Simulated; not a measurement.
Nudged elastic band run: F4HSi

The input (input.yaml):

```yaml
crystal:
  periodic: [false, false, false]
  atoms:
    - { symbol: Si, position_ang: [0.226773, 0.0, 0.00272] }
    - { symbol: F, position_ang: [1.370677, -5.0e-06, 1.084921] }
    - { symbol: F, position_ang: [0.868401, 1.0e-06, -1.435593] }
    - { symbol: F, position_ang: [-0.664463, 1.286433, 0.177439] }
    - { symbol: F, position_ang: [-0.664467, -1.286431, 0.177434] }
    - { symbol: H, position_ang: [-1.135321, 2.0e-06, 3.304579] }
magnetization:
  spin_polarized: true
  initial_magnetization: 1
basis:
  gaussian: { orbitals: "6-31G*" }
hamiltonian:
  xc: pbe0
  dispersion: d4
neb:
  order_check: false
  images: 5
  f_tol: 0.03
  max_iterations: 60
  final_atoms:
    - { symbol: Si, position_ang: [-0.53538118, -0.35819078, 0.09003062] }
    - { symbol: F, position_ang: [0.28383921, 0.30083572, 2.42800796] }
    - { symbol: F, position_ang: [1.08213322, -0.26733712, 0.12454742] }
    - { symbol: F, position_ang: [-1.06515991, 1.14122158, -0.0265772] }
    - { symbol: F, position_ang: [-0.87388939, -1.09109153, -1.29008596] }
    - { symbol: H, position_ang: [1.11005806, 0.27456213, 1.98557716] }
  initial_path:
    images:
      - { positions_ang: [[0.226773, 0.0, 0.00272], [1.370677, -5.0e-06, 1.084921], [0.868401, 1.0e-06, -1.435593], [-0.664463, 1.286433, 0.177439], [-0.664467, -1.286431, 0.177434], [-1.135321, 2.0e-06, 3.304579]] }
      - { positions_ang: [[0.12745792, 1.8e-07, 0.00336097], [0.96915527, -3.76e-06, 1.33304028], [1.02807536, 4.9e-07, -1.19499415], [-0.73700899, 1.2900893, -0.02299315], [-0.7370127, -1.2900867, -0.02299722], [-0.64906686, 5.0e-07, 3.21608327]] }
      - { positions_ang: [[0.02814284, 3.7e-07, 0.00400194], [0.56763353, -2.53e-06, 1.58115956], [1.18774972, -3.0e-08, -0.95439529], [-0.80955498, 1.2937456, -0.2234253], [-0.8095584, -1.2937424, -0.22342845], [-0.16281271, -1.01e-06, 3.12758753]] }
      - { positions_ang: [[-0.07117224, 5.5e-07, 0.00464291], [0.1661118, -1.29e-06, 1.82927885], [1.34742408, -5.4e-07, -0.71379644], [-0.88210097, 1.2974019, -0.42385745], [-0.88210409, -1.2973981, -0.42385967], [0.32344143, -2.51e-06, 3.0390918]] }
      - { positions_ang: [[-0.22590855, -0.11939656, 0.03310548], [0.20535427, 0.10027771, 2.02885522], [1.25899379, -0.08911273, -0.43434849], [-0.94312062, 1.24534179, -0.2914307], [-0.87936586, -1.22862925, -0.71260177], [0.58564697, 0.09151903, 2.68792025]] }
      - { positions_ang: [[-0.38064487, -0.23879367, 0.06156805], [0.24459674, 0.20055672, 2.22843159], [1.1705635, -0.17822493, -0.15490053], [-1.00414027, 1.19328168, -0.15900395], [-0.87662762, -1.15986039, -1.00134387], [0.84785251, 0.18304058, 2.33674871]] }
      - { positions_ang: [[-0.53538118, -0.35819078, 0.09003062], [0.28383921, 0.30083572, 2.42800796], [1.08213322, -0.26733712, 0.12454742], [-1.06515991, 1.14122158, -0.0265772], [-0.87388939, -1.09109153, -1.29008596], [1.11005806, 0.27456213, 1.98557716]] }
```

Run as:

```bash
$ dft run input.yaml --threads 2 --pin off --max-ram 3072MiB --backend cpu --events-out ev --progress --plain --runs-dir out
```

Output, in part (warnings, iteration lines, the closing report on the highest movable image, with atoms numbered from 0):

```
NEB end point (image 0): max|allowed force component| = 1.483e-3 eV/Å (the criterion of neb.relax_end_points is 1.000e-2)
NEB end point (image 6): max|allowed force component| = 2.044e-2 eV/Å (the criterion of neb.relax_end_points is 1.000e-2)
NEB iter   1: max|band force component| = 6.693e1 eV/Å  barrier→ = 8.8770 eV  barrier← = 7.7685 eV  Δτ_max = 0.1999 Å  (187 SCF iters)
NEB iter   2: max|band force component| = 4.127e0 eV/Å  barrier→ = 1.9054 eV  barrier← = 0.7969 eV  Δτ_max = 0.1991 Å  (149 SCF iters)
NEB iter   3: max|band force component| = 1.858e0 eV/Å  barrier→ = 1.4832 eV  barrier← = 0.3746 eV  Δτ_max = 0.1989 Å  (138 SCF iters)
NEB iter   4: max|band force component| = 8.961e-1 eV/Å  barrier→ = 1.3645 eV  barrier← = 0.2560 eV  Δτ_max = 0.1981 Å  (133 SCF iters)
NEB iter   5: max|band force component| = 1.742e0 eV/Å  barrier→ = 1.4187 eV  barrier← = 0.3102 eV  Δτ_max = 0.0993 Å  (133 SCF iters)
NEB iter   6: max|band force component| = 1.855e0 eV/Å  barrier→ = 1.3564 eV  barrier← = 0.2479 eV  Δτ_max = 0.0501 Å  (134 SCF iters)
NEB iter   7: max|band force component| = 2.602e-1 eV/Å  barrier→ = 1.3276 eV  barrier← = 0.2190 eV  CI = image 4  Δτ_max = 0.1002 Å  (130 SCF iters)
NEB iter   8: max|band force component| = 3.847e-1 eV/Å  barrier→ = 1.3190 eV  barrier← = 0.2105 eV  CI = image 4  Δτ_max = 0.0504 Å  (134 SCF iters)
NEB iter   9: max|band force component| = 4.941e-1 eV/Å  barrier→ = 1.3158 eV  barrier← = 0.2073 eV  CI = image 4  Δτ_max = 0.0249 Å  (133 SCF iters)
NEB iter  10: max|band force component| = 4.475e-1 eV/Å  barrier→ = 1.3148 eV  barrier← = 0.2063 eV  CI = image 4  Δτ_max = 0.0502 Å  (141 SCF iters)
NEB iter  11: max|band force component| = 4.263e-1 eV/Å  barrier→ = 1.3153 eV  barrier← = 0.2068 eV  CI = image 4  Δτ_max = 0.1002 Å  (135 SCF iters)
NEB iter  12: max|band force component| = 4.888e-1 eV/Å  barrier→ = 1.3146 eV  barrier← = 0.2060 eV  CI = image 4  Δτ_max = 0.1988 Å  (131 SCF iters)
NEB iter  13: max|band force component| = 8.816e-1 eV/Å  barrier→ = 1.3070 eV  barrier← = 0.1984 eV  CI = image 4  Δτ_max = 0.2000 Å  (138 SCF iters)
NEB iter  14: max|band force component| = 9.887e-1 eV/Å  barrier→ = 1.2892 eV  barrier← = 0.1806 eV  CI = image 4  Δτ_max = 0.2000 Å  (141 SCF iters)
NEB iter  15: max|band force component| = 1.384e0 eV/Å  barrier→ = 1.2795 eV  barrier← = 0.1710 eV  CI = image 4  Δτ_max = 0.0994 Å  (140 SCF iters)
NEB iter  16: max|band force component| = 1.844e0 eV/Å  barrier→ = 1.2597 eV  barrier← = 0.1511 eV  CI = image 4  Δτ_max = 0.0501 Å  (137 SCF iters)
NEB iter  17: max|band force component| = 6.953e-1 eV/Å  barrier→ = 1.2449 eV  barrier← = 0.1364 eV  CI = image 4  Δτ_max = 0.1007 Å  (130 SCF iters)
NEB iter  18: max|band force component| = 3.479e-1 eV/Å  barrier→ = 1.2222 eV  barrier← = 0.1136 eV  CI = image 4  Δτ_max = 0.1986 Å  (133 SCF iters)
NEB iter  19: max|band force component| = 4.027e-1 eV/Å  barrier→ = 1.1851 eV  barrier← = 0.0766 eV  CI = image 4  Δτ_max = 0.2000 Å  (135 SCF iters)
NEB iter  20: max|band force component| = 4.434e-1 eV/Å  barrier→ = 1.1602 eV  barrier← = 0.0517 eV  CI = image 4  Δτ_max = 0.2000 Å  (139 SCF iters)
NEB iter  21: max|band force component| = 8.473e-1 eV/Å  barrier→ = 1.1870 eV  barrier← = 0.0785 eV  CI = image 4  Δτ_max = 0.1009 Å  (149 SCF iters)
NEB iter  22: max|band force component| = 4.608e0 eV/Å  barrier→ = 1.4850 eV  barrier← = 0.3765 eV  CI = image 5  Δτ_max = 0.0499 Å  (133 SCF iters)
NEB iter  23: max|band force component| = 3.619e0 eV/Å  barrier→ = 1.3857 eV  barrier← = 0.2772 eV  CI = image 5  Δτ_max = 0.1002 Å  (133 SCF iters)
NEB iter  24: max|band force component| = 3.071e0 eV/Å  barrier→ = 1.2766 eV  barrier← = 0.1681 eV  CI = image 5  Δτ_max = 0.1963 Å  (137 SCF iters)
NEB iter  25: max|band force component| = 3.038e0 eV/Å  barrier→ = 1.2232 eV  barrier← = 0.1147 eV  CI = image 5  Δτ_max = 0.2000 Å  (135 SCF iters)
NEB iter  26: max|band force component| = 6.312e-1 eV/Å  barrier→ = 1.1543 eV  barrier← = 0.0458 eV  CI = image 5  Δτ_max = 0.1942 Å  (130 SCF iters)
NEB iter  27: max|band force component| = 4.917e-1 eV/Å  barrier→ = 1.1489 eV  barrier← = 0.0404 eV  CI = image 4  Δτ_max = 0.1884 Å  (135 SCF iters)
NEB iter  28: max|band force component| = 7.526e-1 eV/Å  barrier→ = 1.1481 eV  barrier← = 0.0396 eV  CI = image 5  Δτ_max = 0.1001 Å  (132 SCF iters)
NEB iter  29: max|band force component| = 6.077e-1 eV/Å  barrier→ = 1.1634 eV  barrier← = 0.0549 eV  CI = image 5  Δτ_max = 0.1943 Å  (127 SCF iters)
NEB iter  30: max|band force component| = 1.626e0 eV/Å  barrier→ = 1.1927 eV  barrier← = 0.0842 eV  CI = image 4  Δτ_max = 0.1008 Å  (134 SCF iters)
NEB iter  31: max|band force component| = 1.320e0 eV/Å  barrier→ = 1.1732 eV  barrier← = 0.0647 eV  CI = image 4  Δτ_max = 0.1961 Å  (135 SCF iters)
NEB iter  32: max|band force component| = 1.137e0 eV/Å  barrier→ = 1.1601 eV  barrier← = 0.0515 eV  CI = image 4  Δτ_max = 0.2000 Å  (138 SCF iters)
NEB iter  33: max|band force component| = 6.741e-1 eV/Å  barrier→ = 1.1592 eV  barrier← = 0.0507 eV  CI = image 4  Δτ_max = 0.1986 Å  (137 SCF iters)
NEB iter  34: max|band force component| = 1.885e-1 eV/Å  barrier→ = 1.1458 eV  barrier← = 0.0373 eV  CI = image 4  Δτ_max = 0.1476 Å  (130 SCF iters)
NEB iter  35: max|band force component| = 7.645e-2 eV/Å  barrier→ = 1.1441 eV  barrier← = 0.0356 eV  CI = image 4  Δτ_max = 0.1990 Å  (136 SCF iters)
NEB iter  36: max|band force component| = 1.904e-1 eV/Å  barrier→ = 1.1427 eV  barrier← = 0.0341 eV  CI = image 4  Δτ_max = 0.0691 Å  (129 SCF iters)
NEB iter  37: max|band force component| = 1.192e-1 eV/Å  barrier→ = 1.1427 eV  barrier← = 0.0342 eV  CI = image 4  Δτ_max = 0.0993 Å  (125 SCF iters)
NEB iter  38: max|band force component| = 2.274e-1 eV/Å  barrier→ = 1.1426 eV  barrier← = 0.0341 eV  CI = image 4  Δτ_max = 0.0502 Å  (123 SCF iters)
NEB iter  39: max|band force component| = 2.065e-1 eV/Å  barrier→ = 1.1438 eV  barrier← = 0.0352 eV  CI = image 4  Δτ_max = 0.0502 Å  (123 SCF iters)
NEB iter  40: max|band force component| = 6.356e-2 eV/Å  barrier→ = 1.1426 eV  barrier← = 0.0341 eV  CI = image 4  Δτ_max = 0.0746 Å  (122 SCF iters)
NEB iter  41: max|band force component| = 1.175e-1 eV/Å  barrier→ = 1.1426 eV  barrier← = 0.0341 eV  CI = image 4  Δτ_max = 0.0372 Å  (125 SCF iters)
NEB iter  42: max|band force component| = 8.804e-1 eV/Å  barrier→ = 1.1426 eV  barrier← = 0.0341 eV  CI = image 4  Δτ_max = 0.0186 Å  (119 SCF iters)
NEB iter  43: max|band force component| = 3.376e-2 eV/Å  barrier→ = 1.1426 eV  barrier← = 0.0341 eV  CI = image 4  Δτ_max = 0.0371 Å  (117 SCF iters)
NEB iter  44: max|band force component| = 1.061e-1 eV/Å  barrier→ = 1.1426 eV  barrier← = 0.0341 eV  CI = image 4  Δτ_max = 0.0185 Å  (115 SCF iters)
NEB iter  45: max|band force component| = 1.397e-2 eV/Å  barrier→ = 1.1426 eV  barrier← = 0.0341 eV  CI = image 4  Δτ_max = 0.0000 Å  (241 SCF iters)
Total energy: -18750.22727319 eV, -689.0581429290 hartree
Atom 0 at     0.087566    -0.403681    -0.115652 Å, force     0.000165     0.000580     0.000797 eV/Å
Atom 1 at     0.390340    -0.173931     2.630085 Å, force    -0.001871     0.003401    -0.000725 eV/Å
Atom 2 at     1.166529     0.029356    -1.209937 Å, force     0.000262     0.000139    -0.000298 eV/Å
Atom 3 at    -0.456994     0.979536     0.524104 Å, force    -0.000058    -0.000329    -0.000327 eV/Å
Atom 4 at    -1.166792    -1.049860    -0.862758 Å, force    -0.000518    -0.000208    -0.000292 eV/Å
Atom 5 at    -0.019050     0.618581     2.345659 Å, force     0.002021    -0.003584     0.000846 eV/Å
Dipole moment:    -0.027322     0.100932     0.131402 e Å
```

The run converged. A vibrational analysis at the climbing image gives one clearly imaginary mode, 41i cm⁻¹: a first-order saddle point.

Final band (atoms are numbered from 1 in the order of the input):

```
image  path coordinate (Å)  energy (kcal/mol)  Si1–F2 (Å)  F2–H6 (Å)
    0                 0.00                0.0        1.57       3.35
    1                 1.80                0.1        1.57       3.20
    2                 3.60                0.1        1.57       4.13
    3                 5.41                0.3        1.58       2.71
    4                 7.21               26.3        2.77       0.94
    5                 8.58               25.8        2.57       0.94
    6                 9.96               25.6        2.56       0.94
```

The run took 7.7 min on 2 threads of Arm Neoverse V2 (shared host), peak memory 0.22 GiB.
